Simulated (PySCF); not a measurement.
## Spinor energies of U⁷⁶⁺ (uranium, charge +76)

Start: [Ne] 3s2 3p4; 3p1/2 filled at m_j = -1/2, +1/2; 3p3/2 filled at m_j = +1/2, +3/2. Calculated with PySCF 2.14 in an uncontracted even-tempered set (17 s from 30 bohr⁻², ratio 2.4; 15 p from 39 bohr⁻², ratio 2.4; 4 d from 130 bohr⁻², ratio 2.6; 4 f from 200 bohr⁻², ratio 2.6): generalised Hartree-Fock with the X2C-1e Hamiltonian and a Gaussian nucleus; one run each with spin-orbit coupling (SO) switched off, then screened by Boettger's factors.

```json
{"spinor shell": "1s1/2", "electrons": "2", "ε, spin-free (eV)": "-123284.4", "ε, screened SO (eV)": "-123193.5", "weight of nominal j (screened SO)": "1.000", "rms radius, screened SO (bohr)": "0.0153"}
{"spinor shell": "2s1/2", "electrons": "2", "ε, spin-free (eV)": "-28602.8", "ε, screened SO (eV)": "-28570.3", "weight of nominal j (screened SO)": "1.000", "rms radius, screened SO (bohr)": "0.0612"}
{"spinor shell": "2p1/2", "electrons": "2", "ε, spin-free (eV)": "-24962.7", "ε, screened SO (eV)": "-27838.8", "weight of nominal j (screened SO)": "1.000", "rms radius, screened SO (bohr)": "0.0512"}
{"spinor shell": "2p3/2", "electrons": "4", "ε, spin-free (eV)": "-24962.7", "ε, screened SO (eV)": "-23925.2", "weight of nominal j (screened SO)": "1.000", "rms radius, screened SO (bohr)": "0.0604"}
{"spinor shell": "3s1/2", "electrons": "2", "ε, spin-free (eV)": "-11375.5", "ε, screened SO (eV)": "-11364.3", "weight of nominal j (screened SO)": "1.000", "rms radius, screened SO (bohr)": "0.149"}
{"spinor shell": "3p1/2", "electrons": "2", "ε, spin-free (eV)": "-10337.3", "ε, screened SO (eV)": "-11089.9", "weight of nominal j (screened SO)": "1.000", "rms radius, screened SO (bohr)": "0.140"}
{"spinor shell": "3p3/2", "electrons": "2", "ε, spin-free (eV)": "-10337.3", "ε, screened SO (eV)": "-10053.1", "weight of nominal j (screened SO)": "1.000", "rms radius, screened SO (bohr)": "0.155"}
```

```
   quantity     spin-free   screened SO
E (hartree)  -20533.90249  -20634.84486
        M_J             2             2
       ⟨J²⟩         6.000         6.000
       ⟨L²⟩         2.000         3.401
       ⟨S²⟩         2.000         1.450
```

Each row is a mean over spinors that exchange with the open shell spreads.

Breit and QED terms are absent; they matter most for the inner s and p1/2 levels.

Densities and radii are taken from the X2C orbitals without a picture-change correction, which distorts them close to the nucleus.

Without spin-orbit coupling the j labels of p, d and f shells carry no meaning; the spin-free column gives the mean over the occupied spinors of each nl shell.

Cost: of two timed runs behind this, the shorter took 3.6 s of wall time and the longer 6.8 s, on one thread of Arm Neoverse V2. The hosts were shared, so the times are rough. Work shared with other runs, such as the integrals, isn't counted.
